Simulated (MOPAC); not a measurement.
Input for MOPAC: PM6 on CH7BO (SMILES BC.O), a point of a bond scan (R = 3.248 Å).

```
PM6 1SCF PRECISE CHARGE=0 THREADS=1
CH7BO

B      0.67230456 1    -0.24457985 1    -0.23167680 1
H      2.41552716 1    -2.22846654 1     1.65844319 1
H      1.32603407 1     0.52453290 1    -0.89494853 1
C     -0.64248602 1    -0.83071409 1    -0.90081973 1
H     -1.27088099 1    -0.07313833 1    -1.38419895 1
H     -1.26912320 1    -1.39563636 1    -0.20494978 1
H     -0.34904936 1    -1.52575781 1    -1.69518252 1
O      0.04800893 1     0.85380800 1     1.02715023 1
H     -0.45284351 1     1.56013533 1     0.59703885 1
H      0.80724234 1     1.26593675 1     1.45997373 1
```

Program output:

```
*******************************************************************************
 **                                                                           **
 **                              MOPAC v23.2.5                                **
 **                                                                           **
 *******************************************************************************
 ** MOPAC's Digital Object Identifier: https://doi.org/10.5281/zenodo.6511958 **
 **                                                                           **
 ** Please cite the open-source release paper for use of this MOPAC version:  **
 ** J. E. Moussa and J. J. P. Stewart (2026)                                  **
 ** MOPAC: An open-source semiempirical molecular orbital program             **
 ** J. Open Source Softw., 11(119), 8025, https://doi.org/10.21105/joss.08025 **
 *******************************************************************************

                              PM6 CALCULATION RESULTS

 *******************************************************************************
 *  PM6        - The PM6 Hamiltonian to be used
 *
 *
 *
 *                 CHARGE ON SYSTEM = 0
 *
 *
 *
 *  PRECISE    - TIGHTER CRITERIA TO BE USED
 *  1SCF       - DO 1 SCF AND THEN STOP
 *  THREADS=1  - MULTI-THREADING NOT USED
 *  T=         - A TIME OF 172800.0 SECONDS REQUESTED
 *  DUMP=N     - RESTART FILE WRITTEN EVERY 7200.0 SECONDS REQUESTED
 *******************************************************************************
PM6 1SCF PRECISE CHARGE=0 THREADS=1
 CH7BO

   ATOM   CHEMICAL          X               Y               Z
  NUMBER   SYMBOL      (ANGSTROMS)     (ANGSTROMS)     (ANGSTROMS)

     1       B          0.67230456  *  -0.24457985  *  -0.23167680  *
     2       H          2.41552716  *  -2.22846654  *   1.65844319  *
     3       H          1.32603407  *   0.52453290  *  -0.89494853  *
     4       C         -0.64248602  *  -0.83071409  *  -0.90081973  *
     5       H         -1.27088099  *  -0.07313833  *  -1.38419895  *
     6       H         -1.26912320  *  -1.39563636  *  -0.20494978  *
     7       H         -0.34904936  *  -1.52575781  *  -1.69518252  *
     8       O          0.04800893  *   0.85380800  *   1.02715023  *
     9       H         -0.45284351  *   1.56013533  *   0.59703885  *
    10       H          0.80724234  *   1.26593675  *   1.45997373  *



          CARTESIAN COORDINATES

    NO.       ATOM           X           Y           Z

     1         B          0.6723     -0.2446     -0.2317
     2         H          2.4155     -2.2285      1.6584
     3         H          1.3260      0.5245     -0.8949
     4         C         -0.6425     -0.8307     -0.9008
     5         H         -1.2709     -0.0731     -1.3842
     6         H         -1.2691     -1.3956     -0.2049
     7         H         -0.3490     -1.5258     -1.6952
     8         O          0.0480      0.8538      1.0272
     9         H         -0.4528      1.5601      0.5970
    10         H          0.8072      1.2659      1.4600

 General Reference for PM6:
 "Optimization of Parameters for Semiempirical Methods V: Modification of NDDO Approximations
 and Application to 70 Elements", J. J. P. Stewart, J. Mol. Mod., 13, 1173-1213 (2007)
 URL: https://link.springer.com/article/10.1007/s00894-007-0233-4

           Empirical Formula: C H7 O B  =    10 atoms



      MOLECULAR POINT GROUP   :   C1


      RHF CALCULATION, NO. OF DOUBLY OCCUPIED LEVELS = 10


 -------------------------------------------------------------------------------
 PM6 1SCF PRECISE CHARGE=0 THREADS=1
 CH7BO



     1SCF WAS SPECIFIED, SO BFGS WAS NOT USED
     SCF FIELD WAS ACHIEVED


                              PM6 CALCULATION
                                                       MOPAC v23.2.5 Linux




          FINAL HEAT OF FORMATION =        103.06821 KCAL/MOL =     431.23740 KJ/MOL


          COSMO AREA              =        110.34 SQUARE ANGSTROMS
          COSMO VOLUME            =         88.02 CUBIC ANGSTROMS

          IONIZATION POTENTIAL    =          5.558956 EV
          HOMO LUMO ENERGIES (EV) =         -5.559 -0.738
          NO. OF FILLED LEVELS    =         10
          MOLECULAR WEIGHT        =         45.8757         POINT GROUP:  C1

          MOLECULAR DIMENSIONS (Angstroms)

            Atom       Atom       Distance
            H     5    H     2     5.24335
            H    10    H     7     4.10447
            H     6    H     3     2.97803


          SCF CALCULATIONS        =          1





   ATOM   CHEMICAL          X               Y               Z
  NUMBER   SYMBOL      (ANGSTROMS)     (ANGSTROMS)     (ANGSTROMS)

     1       B          0.67230456  *  -0.24457985  *  -0.23167680  *
     2       H          2.41552716  *  -2.22846654  *   1.65844319  *
     3       H          1.32603407  *   0.52453290  *  -0.89494853  *
     4       C         -0.64248602  *  -0.83071409  *  -0.90081973  *
     5       H         -1.27088099  *  -0.07313833  *  -1.38419895  *
     6       H         -1.26912320  *  -1.39563636  *  -0.20494978  *
     7       H         -0.34904936  *  -1.52575781  *  -1.69518252  *
     8       O          0.04800893  *   0.85380800  *   1.02715023  *
     9       H         -0.45284351  *   1.56013533  *   0.59703885  *
    10       H          0.80724234  *   1.26593675  *   1.45997373  *

                             CARTESIAN COORDINATES

   1    B        0.672304560    -0.244579850    -0.231676800
   2    H        2.415527160    -2.228466540     1.658443190
   3    H        1.326034070     0.524532900    -0.894948530
   4    C       -0.642486020    -0.830714090    -0.900819730
   5    H       -1.270880990    -0.073138330    -1.384198950
   6    H       -1.269123200    -1.395636360    -0.204949780
   7    H       -0.349049360    -1.525757810    -1.695182520
   8    O        0.048008930     0.853808000     1.027150230
   9    H       -0.452843510     1.560135330     0.597038850
  10    H        0.807242340     1.265936750     1.459973730


           Empirical Formula: C H7 O B  =    10 atoms



      MOLECULAR POINT GROUP   :   C1


                  EIGENVALUES
 -32.15503 -24.13849 -20.15063 -17.33509 -15.47408 -13.52091 -13.21587 -12.33467
 -10.69281  -5.55896  -0.73821   1.25666   3.12988   4.17047   4.67340   5.74890
   6.28393   6.51782   7.51572


              NET ATOMIC CHARGES AND DIPOLE CONTRIBUTIONS

  ATOM NO.   TYPE          CHARGE      No. of ELECS.   s-Pop       p-Pop
    1          B          -0.081511        3.0815     1.27250     1.80902
    2          H          -0.069552        1.0696     1.06955
    3          H           0.026561        0.9734     0.97344
    4          C          -0.587177        4.5872     1.09492     3.49225
    5          H           0.141128        0.8589     0.85887
    6          H           0.155231        0.8448     0.84477
    7          H           0.163627        0.8364     0.83637
    8          O          -0.392972        6.3930     1.74032     4.65266
    9          H           0.318310        0.6817     0.68169
   10          H           0.326358        0.6736     0.67364
 DIPOLE           X         Y         Z       TOTAL
 POINT-CHG.    -0.689     3.719     0.802     3.866
 HYBRID        -0.619     0.453    -0.221     0.799
 SUM           -1.308     4.172     0.581     4.411


          ATOMIC ORBITAL ELECTRON POPULATIONS

     Atom    s        px        py        pz
    1  B   1.27250   0.68145   0.55072   0.57685
    2  H   1.06955
    3  H   0.97344
    4  C   1.09492   1.16183   1.17030   1.16012
    5  H   0.85887
    6  H   0.84477
    7  H   0.83637
    8  O   1.74032   1.50255   1.47786   1.67225
    9  H   0.68169
   10  H   0.67364

 **********************
 *                    *
 * JOB ENDED NORMALLY *
 *                    *
 **********************




 == MOPAC DONE ==
```

The run finished.

Cost: around 0.04 core-seconds (rough).
